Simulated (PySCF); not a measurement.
Distorted geometries of [Eu(CN)2]+

[Eu(CN)2]+ (singlet in the valence; each metal's 4f electrons, 6 of them, lie in its core potential, out of spins and levels). PySCF 2.14.0, RKS r2SCAN, Eu lcecp-1-SVP with ECP52, C def2-SVP, N def2-SVP; non-relativistic Hamiltonian with scalar-relativistic core potentials where named; density fitting; no spin-orbit coupling. Relaxed geometry:

```xyz
5

Eu   -0.7388    0.9925    0.0000
C     0.0557   -0.0749    1.8646
N     0.4311   -0.5792    2.8561
C     0.0557   -0.0749   -1.8646
N     0.4311   -0.5792   -2.8561
```

Order these distorted geometries by energy above the relaxed one, lowest first.
A.
```xyz
5

Eu   -0.6999    0.9738   -0.0217
C     0.1167   -0.1233    1.8370
N     0.2628   -0.5725    2.8439
C     0.1399    0.0083   -1.9262
N     0.4154   -0.6019   -2.7330
```
B.
```xyz
5

Eu   -0.7289    0.9788    0.0273
C     0.0601   -0.0688    1.8595
N     0.4037   -0.5477    2.8896
C     0.0520   -0.1315   -1.8551
N     0.4479   -0.5464   -2.9214
```
C.
```xyz
5

Eu   -0.8042    1.0879    0.0237
C     0.2428   -0.0294    1.7984
N     0.2673   -0.6711    2.9680
C     0.0299    0.0572   -1.6915
N     0.4991   -0.7602   -3.0986
```

B (0.10 eV), A (1.45 eV), C (6.83 eV).

Which forces (eV/Å) act in the one that lies 1.45 eV up?


```
Eu    0.12  -0.10   0.14
C    -1.30   3.62  -7.96
N     1.19  -3.50   7.78
C    -5.74  12.56  16.78
N     5.73 -12.58 -16.75
```
Forces carry noise of the integration grid, about 0.01 to 0.03 eV/Å.

No frequency check is given that shows the relaxed geometry to be a minimum. An lcecp potential fixes the number of 4f electrons, so in runs with it no electron can move into or out of that shell.

Time and hardware: 4 timed runs behind this (inputs of 5 atoms) took 4.4 s to 2 min of wall time each, on 2 threads of Arm Neoverse V1. The hosts were shared, so the times are rough.
